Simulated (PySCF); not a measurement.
## From a computed spectrum to the compound

A species of 7 atoms with charge 1 has these harmonic modes (PBE0, small Gaussian bases with core potentials, PySCF 2.14.0):

```
cm⁻¹  km/mol  symmetry
  26     0.2        a1
 103     5.6        b2
 107     0.0        a2
 125    38.3        b1
 166    18.8        a1
 324    23.5        a1
 328   186.9        b2
 527    14.9        b2
 531    16.2        a1
 533     0.0        a2
 537    25.7        b1
1047   130.9        b2
1054    12.2        a1
2006  3468.2        b2
2058   964.3        a1
```

Problem. Which species is it, and in which structure?

Solution. [Ho(NCS)2]+ (singlet in the valence; each metal's 4f electrons, 10 of them, lie in its core potential, out of spins and levels):
```xyz
7

Ho    0.0000    0.0000   -0.9582
N     1.7083    0.0000    0.1982
C     2.6292    0.0000    1.0003
S     3.8108    0.0000    2.0091
N    -1.7083    0.0000    0.1982
C    -2.6292    0.0000    1.0003
S    -3.8108    0.0000    2.0091
```
Ideal gas at 298.15 K and 1 bar: S = 418.4 J/(mol K), Cp = 109.9 J/(mol K), H − H(0 K) = 23.8 kJ/mol (rigid rotor, harmonic modes, spin degeneracy alone, that of the 4f electrons in the core included; the modes under 60 cm⁻¹ make these uncertain). An lcecp potential fixes the number of 4f electrons, so in runs with it no electron can move into or out of that shell.
 This is one of several that fit.

Timing: the PySCF run behind this (7 atoms in its input) took 94 s on 2 threads of Arm Neoverse V2. The host was shared with other jobs.
